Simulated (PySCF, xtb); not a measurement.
One start, two levels: C2H4FSi (charge -1), drawn as C=C[SiH-]F.

```xyz
8

C      0.5106    -0.3778    -0.0402
Si    -0.1946     1.1574    -0.7790
F      0.6536     1.9797    -1.9821
C     -0.1379    -1.0432     0.9084
H      1.4696    -0.7358    -0.3912
H     -1.4962     1.6646    -0.3193
H     -1.0985    -0.7026     1.2743
H      0.2932    -1.9422     1.3292
```
Charge -1, spin multiplicity 1.

With GFN2-xTB in xtb 6.7.1 the first stationary point (minimum) lies 1.10 eV below the start; the intended bonds are there; point group C1.

Question: What does PBE-D3(BJ)/def2-SVPD, restricted, density fitting in PySCF give from the same start?

Answer: The same connectivity: the first stationary point (minimum) lies 1.82 eV below the start; the intended bonds are there; point group C1.
Bond lengths (Å): C1–Si2 1.929, C1–C4 1.359, C1–H5 1.112, Si2–F3 1.762, Si2–H6 1.565, C4–H7 1.105, C4–H8 1.107; angles (°): Si2–C1–C4 128.6, Si2–C1–H5 115.0, C4–C1–H5 115.3, C1–Si2–F3 99.4, C1–Si2–H6 95.8, F3–Si2–H6 97.6, C1–C4–H7 121.1, C1–C4–H8 123.2, H7–C4–H8 115.7. The run left the plane of its flat start without a push: numerical noise or an electronic solution of lower symmetry broke it.
PBE-D3(BJ): Another start of this set ends 0.214 eV lower at this level (C/C=[Si-]\F; Cs). Bonds are judged by distance (1.2 times the sum of covalent radii, 1.32 for bridging hydrogen, 1.5 where pieces are held stiffly; atoms across a flat four-ring of two O, N, S or halogen bridges, and doubly bridged s-block atoms, are not joined).
